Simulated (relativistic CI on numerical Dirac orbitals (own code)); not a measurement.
One change at a time: Th LIII

Base calculation: Dirac-Coulomb-Breit CI, KLI orbitals optimised for each configuration, QED by a radiative potential, unscaled Slater integrals.

CI space (outside the closed core [Ar] 3d10): 4s2.4p6.4d2, 4s2.4p6.4d.4f, 4s2.4p5.4d3, 4s2.4p5.4d2.4f, 4s.4p6.4d3, 4s.4p6.4d2.4f, 4s2.4p6.4f.5s, 4s2.4p6.4d.5s, 4s2.4p6.4d.5p, 4s2.4p6.4f2, 4s2.4p5.4f3, 4s.4p6.4f3, 4s2.4p6.4f.5p, 4s2.4p5.4f2.5p, 4s.4p6.4f2.5p. Double excitations out of closed p, d and f shells are left out; levels of such configurations are missing from the list, as are those of other unlisted configurations, and high levels can miss mixing partners.

Variants: (1) QED terms removed; (2) Breit term removed. Shifts of the energy above 4s2.4p6.4d2 3F_2, in cm⁻¹, for the lowest level and the first level of each name with at least 55 % of one term (blank where a level changes its place among those of its configuration and J or its character, or is not in the variant):

```csv
Level,Base,Δ(1),Δ(2)
4s2.4p6.4d2 3F_2,0,0,0
4s2.4p6.4d2 3P_0,98531,-9,-1336
4s2.4p6.4d2 3F_3,415027,-971,+8055
4s2.4p6.4d2 3P_1,474081,-960,+6558
4s2.4p6.4d2 1G_4,475266,-975,+9299
4s2.4p6.4d2 3F_4,864946,-1935,+16296
4s2.4p6.4d2 1S_0,1006130,-1936,+13395
4s2.4p6.4d.4f 3H°_4,2518498,+73,+14514
4s2.4p5.4d3 3P°_1,2641986,+2974,+21607
4s2.4p5.4d3 3I°_7,2648625,+2997,+26904
```

At this charge energies of transitions that change n are usually good to better than 1 %, and those within a shell (Δn = 0) to a few per cent.

Ionisation energy from the two ground configurations alone: base 3013.03 eV; Breit term removed 3015.63 eV. The NIST ASD value (theoretical) is 3013 eV.

LS names give the leading component of a level, which can be under half, so a name can repeat, a term be missing and a line seem to break the LS rules.

Timing: 3 timed runs behind this needed 0.9 to 1.2 s of wall time each, on one thread of Intel Xeon Platinum 8488C (Sapphire Rapids). The hosts were shared, so the times are rough.
